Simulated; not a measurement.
A set of 12 reactions (isomerisation), with CCSD(T)/CBS values in kJ/mol:

```
                                         reaction      ΔE
                            `CC/C=C/N` → `C=CNCC`    25.9
        `C=C(S)[SiH2][SiH3]` → `[SiH3][SiH2]CC=S`   -11.3
                                `OCBBr` → `OBCBr`   -96.3
     `C[Si@@H]1S[Si@@H]1N` → `N=C([SiH3])S[SiH3]`   254.4
                    `C=C(N)[SiH3]` → `CN(C)[SiH]`    10.2
`[F][Al]1[CH2][SiH]1Cl` → `F[Si]1(Cl)[CH2][AlH]1`    43.7
                          `CC1OB1O` → `OC1(O)BC1`   340.9
           `F[C@H]1C[Si@@H]1Br` → `C=C[SiH](F)Br`  -291.3
                            `CCCC(C)O` → `CCCCCO`    17.0
                          `FCC1=CC1` → `CC1=CC1F`   -46.8
         `C[CH](C)[AlH][NH2]` → `CC(C)[NH][AlH2]`    39.4
              `[TeH]C1O[SiH2]1` → `O=C[Te][SiH3]`   -74.2
```

Calculated with an electronic-structure code (gas phase, PBE0-D4/def2-TZVP geometries, no zero-point term in ΔE). CCSD(T)/CBS is the MP2 limit (def2-TZVPP, def2-QZVPP) plus CCSD(T) − MP2 in def2-TZVPP, frozen cores. DFT in def2-TZVPP. B3LYP here is the variant with VWN-RPA as its local correlation; programs differ in this. Elements past krypton have def2 core potentials. For Br, Te outer-core shells are correlated without core-valence functions, which leaves a few kJ/mol of doubt a bond. Scalar relativity is left out up to krypton. One conformer a species, not always the lowest.

Give the mean, mean absolute and largest difference (level minus CCSD(T)/CBS, kJ/mol) for: PBE-D4, r2SCAN-D4, PBE0-D4, B3LYP-D4, ωB97X-V, r2SCAN, PBE0, B3LYP, HF/def2-TZVPP, SCS-MP2/def2-TZVPP, HF/def2-QZVPP, SCS-MP2/def2-QZVPP, MP2/CBS(def2), CCSD/CBS(def2). (Best estimate.)

The calculation gave: 
```
             level  mean  mean absolute  largest
            PBE-D4   0.4            7.7     41.5
         r2SCAN-D4   1.7            6.0     23.1
           PBE0-D4   2.1            7.1     33.9
          B3LYP-D4  -3.6            5.2    -20.7
           ωB97X-V   0.2            5.0     23.1
            r2SCAN   1.9            6.1     23.4
              PBE0   2.6            7.3     34.7
             B3LYP  -2.5            5.1    -18.9
     HF/def2-TZVPP  -6.8           10.5    -28.9
SCS-MP2/def2-TZVPP  -1.3            3.8    -12.9
     HF/def2-QZVPP  -6.7           10.4    -30.9
SCS-MP2/def2-QZVPP  -0.3            3.0      9.5
     MP2/CBS(def2)   3.0            4.5     17.9
    CCSD/CBS(def2)   0.1            1.2     -3.4
```

The largest T1 diagnostic in the set is 0.016, for `O=C[Te][SiH3]` (customary mark 0.02).

CCSD(T)/CBS is a level of theory with its own doubt, and the functionals carry their triple-zeta basis error, so these figures describe this set and don't rank the functionals.

Wall-clock times of runs on species here (8 to 18 atoms): PBE-D4/def2-TZVPP single point (24 runs), 1.6 to 7 s each on 2 to 4 threads, plus one NVIDIA H100 GPU for 4 of the runs; r2SCAN-D4/def2-TZVPP single point (24 runs), 2.8 to 9 s each on 2 to 4 threads, plus one NVIDIA H100 GPU for 4 of the runs; MP2/def2-QZVPP single point (24 runs), 4.8 to 52 s each on 2 to 4 threads, plus one NVIDIA H100 GPU for 5 of the runs; PBE0-D4/def2-TZVP vibrational analysis (13 runs), 70 s to 4.3 min each on 2 to 4 threads, plus one NVIDIA H100 GPU for 2 of the runs. They ran on various AMD EPYC, Arm Neoverse and Intel Xeon processors. The hosts and some GPUs were shared, so the times are rough. The program was a development build.
